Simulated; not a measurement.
The numbers below are computed, except where a source is named.
Be, 4 electrons, occupied as [He] 2s2 (the NIST ground configuration). Code: a radial shooting solver on a logarithmic mesh with Libxc functionals. Model: scalar-relativistic Kohn-Sham, PBE, spin-polarised, spherical densities, point nucleus.

Local quantities along the radius. ELF = 1/(1 + alpha^2) is the electron localisation function; alpha = (tau - tau_W)/tau_unif compares the Pauli kinetic energy density with that of the uniform gas (summed over spins). tau is taken from the large components.

```
   r/bohr * ELF (the largest magnitude, 1, reaches the edge; | marks zero)
  0.01742 |                                                      *
  0.01949 |                                                      *
  0.02162 |                                                      *
  0.02418 |                                                      *
  0.02684 |                                                      *
  0.03002 |                                                      *
  0.03357 |                                                      *
  0.03725 |                                                      *
  0.04167 |                                                      *
  0.04661 |                                                      *
  0.05171 |                                                      *
  0.05784 |                                                      *
   0.0647 |                                                      *
  0.07179 |                                                      *
   0.0803 |                                                      *
   0.0891 |                                                      *
  0.09966 |                                                      *
   0.1115 |                                                      *
   0.1237 |                                                      *
   0.1383 |                                                      *
   0.1547 |                                                      *
   0.1717 |                                                      *
    0.192 |                                                      *
   0.2148 |                                                      *
   0.2383 |                                                      *
   0.2666 |                                                      *
   0.2958 |                                                      *
   0.3309 |                                                      *
   0.3701 |                                                      *
   0.4106 |                                                      *
   0.4593 |                                                      *
   0.5137 |                                                     *
     0.57 |                                                   *
   0.6376 |                                           *
   0.7075 |                        *
   0.7913 |       *
   0.8851 | *
   0.9821 |*
    1.099 |*
    1.229 |   *
    1.363 |             *
    1.525 |                                      *
    1.706 |                                                   *
    1.893 |                                                      *
    2.117 |                                                      *
    2.349 |                                                      *
    2.627 |                                                      *
    2.939 |                                                      *
    3.261 |                                                      *
    3.647 |                                                      *
    4.079 |                                                      *
    4.527 |                                                      *
    5.063 |                                                      *
    5.663 |                                                      *
    6.284 |                                                      *
    7.028 |                                                      *
    7.799 |                                                      *
    8.723 |                                                      *
    9.757 |                                                      *
```

On this mesh the ELF has minima near r = 0.98 bohr, which separate the shells.

Run time: the calculation behind this needed 0.09 s (wall time) on one thread (processor not recorded).
